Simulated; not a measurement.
Results of a calculation; reference values are marked as such.
Task: All-electron atom: Np12+ in [Xe] 4f14 5d9 5f1 6s2 6p1 (not the ground configuration). Level of theory: non-relativistic Kohn-Sham, PBE, spin-polarised, spherical densities, point nucleus; open shells are filled with parallel spins first (spin-orbit coupling, left out, can overturn this in heavy ions); relativity is left out, which matters for an element this heavy (a radial shooting solver on a logarithmic mesh with Libxc functionals). Some entries of the table are withheld. Estimate them.

orbital  occ.  eigenvalue (eV)  <1/r> (bohr^-1)  <r^2> (bohr^2)
1s up       1        -102936.3            92.44       0.0003531
1s down     1        -102936.2            92.44       0.0003531
2s up       1        -18053.91            21.93        0.005418
2s down     1        -18053.61            21.93        0.005418
2p up       3        -17479.63            21.98        0.003977
2p down     3        -17479.37            21.98        0.003977
3s up       1        -4711.861            8.643         0.03259
3s down     1        -4711.486            8.643         0.03259
3p up       3        -4430.522            8.608         0.02972
3p down     3        -4430.160            8.608         0.02971
3d up       5        -3905.051            8.560         0.02246
3d down     5        -3904.681            8.560         0.02246
4s up       1        -1339.326            3.924          0.1458
4s down     1        -1339.004            3.924          0.1458
4p up       3        -1209.021            3.849          0.1462
4p down     3        -1208.670            3.849          0.1461
4d up       5        -966.0552            3.700          0.1446
4d down     5        -965.6374            3.701          0.1446
4f up       7        -629.3731            3.469          0.1352
4f down     7        -628.8790            3.470          0.1350
5s up       1        -438.3820            1.853          0.5966
5s down     1        -436.3062            1.855          0.5955
5p up       3        -386.7697            1.771          0.6433
5p down     3        -384.6351            1.774          0.6419
5d up       5              (1)            1.597          0.7668
5d down     4              (2)            1.600          0.7648
6s up       1        -193.2649              (3)             (4)
6s down     1        -190.8366              (5)             (6)
5f up       1        -186.3306            1.281           1.135
5f down     0        -183.9113            1.284           1.133
6p up       1        -173.8501           0.8898           2.424
6p down     0        -171.5246           0.8860           2.443

Result: 
(1) 5d up eigenvalue (eV): -295.5140
(2) 5d down eigenvalue (eV): -293.2620
(3) 6s up <1/r> (bohr^-1): 0.9424
(4) 6s up <r^2> (bohr^2): 2.169
(5) 6s down <1/r> (bohr^-1): 0.9398
(6) 6s down <r^2> (bohr^2): 2.181

The run behind this needed 0.27 s of wall time on one thread (processor not recorded).
